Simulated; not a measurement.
Reactions of CH6AlFOSi, SMILES `F[CH2][AlH][O][SiH3]`.

Gas-phase electronic energies from the program, PBE0-D4/def2-TZVP geometries. CCSD(T)/CBS is the MP2 limit (def2-TZVPP, def2-QZVPP) plus CCSD(T) − MP2 in def2-TZVPP, frozen cores. This one scheme is used for every species. DFT in def2-TZVPP. def2 core potentials past Kr. For Ga, I outer-core shells are correlated without core-valence functions, which leaves a few kJ/mol of doubt a bond. Scalar relativity is left out up to krypton. Each species was taken in one conformer, which may not be the lowest.

| reaction | B2PLYP (kcal/mol) | CCSD(T)/CBS(def2) (kcal/mol) |
| --- | --- | --- |
| `F[CH2][AlH][O][SiH3]` + ethane → `C[CH2][AlH][O][SiH3]` + fluoromethane | -2.0 | -2.9 |
| `F[CH2][AlH][O][SiH3]` + `F[SiH]1[CH2][GaH]1` → `F[Si@H]1[GaH][C@@H]1[SiH3]` + `[OH][AlH][CH2]F` | 20.3 | 18.6 |
| `F[CH2][AlH][O][SiH3]` + HI → `F[CH2][AlH][I]` + silanol | 2.9 | 1.2 |
| `F[CH2][AlH][O][SiH3]` + `NB(N)O` → `NB(O)NCF` + `[AlH2][O][SiH3]` | 1.2 | 1.8 |
| `F[CH2][AlH][O][SiH3]` + `NCCO` → `OCCN[SiH3]` + `[OH][AlH][CH2]F` | 15.1 | 14.9 |
| `F[CH2][AlH][O][SiH3]` + `N[SiH2]O[SiH3]` → `[SiH3]N[SiH2]O[SiH3]` + `[OH][AlH][CH2]F` | 13.5 | 12.1 |
| `F[CH2][AlH][O][SiH3]` + CH₃SH → `CSCF` + `[AlH2][O][SiH3]` | 2.1 | 2.0 |
| `F[CH2][AlH][O][SiH3]` + `CO[SiH](O)F` → `CO[SiH](F)O[SiH3]` + `[OH][AlH][CH2]F` | 0.8 | 0.6 |
| `F[CH2][AlH][O][SiH3]` + `BNCC` → `BN([SiH3])CC` + `[OH][AlH][CH2]F` | 18.9 | 17.1 |
| `F[CH2][AlH][O][SiH3]` + SiH₄ → `F[CH2][AlH][SiH3]` + silanol | 40.2 | 38.6 |

Largest T1 diagnostic: 0.014, for `F[Si@H]1[GaH][C@@H]1[SiH3]`.

Wall-clock times of runs on species here (2 to 15 atoms): PBE0-D4/def2-TZVPP single point (25 runs), 0.35 to 8 s each on 2 to 4 threads, plus one NVIDIA H100 GPU for 2 of the runs; PBE0-D4/def2-TZVP vibrational analysis (22 runs), 3.6 s to 7.2 min each on 2 to 4 threads. They ran on various AMD EPYC, Arm Neoverse and Intel Xeon processors (where recorded). Some hosts and some GPUs were shared, and the program was a development build.
